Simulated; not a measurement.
Reactions of CH4BCl2N, SMILES `CNB(Cl)Cl`.

Isolated molecules relaxed with PBE0-D4/def2-TZVP; ΔE leaves out vibrations. CCSD(T)/CBS is the MP2 limit (def2-TZVPP, def2-QZVPP) plus CCSD(T) − MP2 in def2-TZVPP, frozen cores. This one scheme is used for every species. Functionals use def2-TZVPP. Elements past krypton have def2 core potentials. For Ge, I, Se outer-core shells are correlated without core-valence functions, which leaves a few kJ/mol of doubt a bond. Scalar relativity is left out up to krypton. Each species was taken in one conformer, which may not be the lowest.

```json
{"reaction": "`CNB(Cl)Cl` + H₂Se → `ClB(Cl)[SeH]` + CH₃NH₂", "CCSD(T)/CBS(def2) (kJ/mol)": "72"}
{"reaction": "`CNB(Cl)Cl` + `[CH3][GeH]([Cl])[SeH]` → `[CH3][Ge]([CH3])([Cl])[SeH]` + `NB(Cl)Cl`", "CCSD(T)/CBS(def2) (kJ/mol)": "?"}
{"reaction": "`CNB(Cl)Cl` + NH₃ → `NB(Cl)Cl` + CH₃NH₂", "CCSD(T)/CBS(def2) (kJ/mol)": "14"}
{"reaction": "`CNB(Cl)Cl` + `N=CC[SiH3]` → `CC(=N)C[SiH3]` + `NB(Cl)Cl`", "CCSD(T)/CBS(def2) (kJ/mol)": "?"}
{"reaction": "`CNB(Cl)Cl` + H₂S → `SB(Cl)Cl` + CH₃NH₂", "CCSD(T)/CBS(def2) (kJ/mol)": "68"}
{"reaction": "`CNB(Cl)Cl` + HI → `ClB(Cl)I` + CH₃NH₂", "CCSD(T)/CBS(def2) (kJ/mol)": "83"}
{"reaction": "`CNB(Cl)Cl` + H–F → `FB(Cl)Cl` + CH₃NH₂", "CCSD(T)/CBS(def2) (kJ/mol)": "10"}
```

(1) Fill in the missing values. (Best estimate.)

Largest T1 diagnostic: 0.012, for `N=CC[SiH3]`.

Answers

(1) The program gave: `CNB(Cl)Cl` + `[CH3][GeH]([Cl])[SeH]` → `[CH3][Ge]([CH3])([Cl])[SeH]` + `NB(Cl)Cl`: -75.3 kJ/mol; `CNB(Cl)Cl` + `N=CC[SiH3]` → `CC(=N)C[SiH3]` + `NB(Cl)Cl`: -54.4 kJ/mol.

Wall times of runs on species here (2 to 14 atoms): PBE0-D4/def2-TZVPP single point (16 runs), 0.15 to 19 s each; PBE0-D4/def2-TZVP vibrational analysis (14 runs), 1.2 s to 3.8 min each. They ran on 2 to 4 threads of various AMD EPYC and Arm Neoverse processors (where recorded). Some hosts were shared with other jobs. The program was a development build.
